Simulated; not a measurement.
H2BClN, SMILES `N[B-]Cl` (charge -1, multiplicity 3).

Z-matrix (Å, degrees):
```
N
H 1 1.0165
H 1 1.0166 2 109.72
B 1 1.4489 2 120.41 3 146.53
Cl 4 1.9216 1 124.46 2 -71.48
```
Charge -1, spin multiplicity 3.

Give the CASSCF energy and the corrected energy for frozen-core SC-NEVPT2@CASSCF(2e,2o)/aug-cc-pVTZ // B3LYP-D3(BJ)/def2-TZVPD.


```
Item                       Result
-------------------  ------------
CASSCF energy        -539.8208 Ha
corrected energy     -540.3220 Ha
```
